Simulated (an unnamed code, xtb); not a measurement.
## Isomers of C2H2Ga2 in order of energy

3 gas-phase structures of C2H2Ga2, found in a search over its isomers (lower ones may exist). Each was relaxed with GFN2-xTB:

A. a singlet given by its coordinates
B. a singlet given by its coordinates
C. `[Ga][C]#[C][GaH2]`, a singlet

B (Å):

```xyz
6

C    -0.5867   -0.0238    0.2670
C    -0.0712   -1.2901    0.2873
Ga   -1.9879   -0.1930    1.8064
Ga    1.3292   -1.1215   -1.2528
H    -0.5273   -1.9615    1.0617
H    -0.1304    0.6479   -0.5072
```

Close contacts (Å): C1–C2 1.37, C1–Ga3 2.09, C2–Ga4 2.09, C1–H6 1.12, C2–H5 1.12.

A (Å):

```xyz
6

C     0.3313   -0.1899   -0.5071
C     0.5123    1.0898   -0.1070
Ga    1.6654    0.6520    1.6408
Ga   -0.5745    2.0118   -1.7023
H    -0.2358   -0.5081   -1.4160
H     0.7255   -1.0932    0.0184
```

Close contacts (Å): C1–C2 1.35, C2–Ga3 2.14, C2–Ga4 2.14, C1–H5 1.12, C1–H6 1.12.

Q: Make a reasoned guess at their ranking by r2SCAN-D4/def2-SVP single-point energy.

A: Calculated order at r2SCAN-D4/def2-SVP: B (0.0), A (4.5), C (12.6) kcal/mol.

Energies above the lowest of each column, in kcal/mol; the last columns are at PBE0-D3(BJ)/def2-SVP geometries (a dash: not run or not comparable):

```json
{"structure": "B", "GFN2-xTB": "0.0", "HF/STO-3G": "34.8", "r2SCAN-D4/def2-SVP": "0.0", "PBE0-D3(BJ)/def2-SVP": "0.0", "CCSD(T)/def2-SVP + ΔMP2/def2-TZVPP": "0.0"}
{"structure": "A", "GFN2-xTB": "6.4", "HF/STO-3G": "38.4", "r2SCAN-D4/def2-SVP": "4.5", "PBE0-D3(BJ)/def2-SVP": "1.3", "CCSD(T)/def2-SVP + ΔMP2/def2-TZVPP": "0.8"}
{"structure": "C", "GFN2-xTB": "16.2", "HF/STO-3G": "0.0", "r2SCAN-D4/def2-SVP": "12.6", "PBE0-D3(BJ)/def2-SVP": "16.0", "CCSD(T)/def2-SVP + ΔMP2/def2-TZVPP": "–"}
```

CCSD(T)/def2-SVP + ΔMP2/def2-TZVPP puts B lowest of those it was run on, with A within 1 kcal/mol; HF/STO-3G picks C. Some further structures that were screened fall inside this span and aren't listed. Frequencies (PBE0-D3(BJ)/def2-SVP) were run for A, B alone. ΔMP2 is the change of the MP2 energy from the smaller to the larger basis.

Programs: unnamed code, xtb 6.7.1.

Wall time of the runs with 6 atoms in the input: unnamed code (15 runs), 1.9 to 73 s each. They ran on 2 threads of Arm Neoverse V1. The times give a sense of scale. The hosts were shared with other jobs. The unnamed code was a development build.
